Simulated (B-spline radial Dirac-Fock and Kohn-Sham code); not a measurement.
**Compton profile of Hs⁷³⁺**

System: the Hs⁷³⁺ ion, [Ar] 3d10 4s2 4p5 (predicted ground configuration).

Calculated with a B-spline atomic structure program, using the impulse approximation on relativistic Hartree-Fock (Dirac-Fock) wave functions, averaged over the configuration. pz is in atomic units of momentum; subshell profiles are per electron, for a selection of subshells; open shells are spread over both j values by their weights.

```tsv
pz	J total	J 2s1/2	J 2p3/2	J 3p3/2	J 4p3/2
0	0.9856	0.0205	0.0126	0.0300	0.0529
0.74	0.9823	0.0205	0.0126	0.0300	0.0529
1	0.9796	0.0205	0.0126	0.0300	0.0528
1.4	0.9737	0.0204	0.0126	0.0299	0.0528
2	0.9613	0.0204	0.0126	0.0299	0.0525
2.8	0.9379	0.0202	0.0126	0.0299	0.0516
3.9	0.8937	0.0200	0.0126	0.0297	0.0489
5.5	0.8102	0.0194	0.0126	0.0291	0.0410
7.6	0.6891	0.0185	0.0125	0.0273	0.0266
11	0.5333	0.0165	0.0124	0.0218	0.00947
15	0.4190	0.0138	0.0120	0.0136	0.00587
21	0.2788	0.00959	0.0108	0.00478	0.00423
29	0.1533	0.00510	0.00843	0.00158	0.000955
40	0.07644	0.00180	0.00515	0.00140	0.000460
56	0.03339	0.000553	0.00213	0.000802	0.000312
```

J(0) = 0.9856. The 4p3/2 subshell gives the largest part, 18 %.

Mean momentum ⟨p⟩ by subshell (a.u.): 1s1/2 159, 2s1/2 56.2, 2p1/2 71.8, 2p3/2 50.2, 3s1/2 27.2, 3p1/2 32.1, 3p3/2 25.9, 3d3/2 30.8, 3d5/2 29.3, 4s1/2 16.5, 4p1/2 18.5, 4p3/2 16.2.
